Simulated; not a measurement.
Input:

```yaml
crystal:
  periodic: [false, false, false]
  atoms:
    - { symbol: W, position_ang: [0.0, 0.0, 0.0] }
    - { symbol: H, position_ang: [0.0, 0.0, 2.07] }
    - { symbol: H, position_ang: [1.72, 0.0, 0.0] }
    - { symbol: H, position_ang: [0.0, 1.72, 0.0] }
    - { symbol: H, position_ang: [-1.72, 0.0, 0.0] }
    - { symbol: H, position_ang: [0.0, -1.72, 0.0] }
    - { symbol: O, position_ang: [0.0, 0.0, -1.94] }
    - { symbol: H, position_ang: [0.5278, 0.7924, -2.2771] }
    - { symbol: Cl, position_ang: [1.7678, 1.8416, 0.8482] }
    - { symbol: H, position_ang: [0.7133, 0.743, 2.0759] }
basis:
  gaussian: { orbitals: def2-SVP }
hamiltonian:
  xc: hf
relax:
  f_tol: 0.15
  max_steps: 25
  restrain:
    - { distance: [0, 8], at: 3.59, k: 30.0 }
    - { distance: [9, 1], at: 1.86, k: 30.0 }
    - { distance: [0, 1], at: 1.72, k: 30.0 }
    - { distance: [9, 8], at: 1.37, k: 30.0 }
```

Command:

```bash
$ dft run input.yaml --threads 1 --pin off --max-ram 2048MiB --backend cpu --events-out ev --progress --plain --runs-dir out
```

Hardware: 1 thread of Intel(R) Xeon(R) Platinum 8488C (Sapphire Rapids), on a shared host.

Roughly how long does this run take, and how much memory?

35 s, with a peak of 0.22 GiB, for 15 ionic steps.
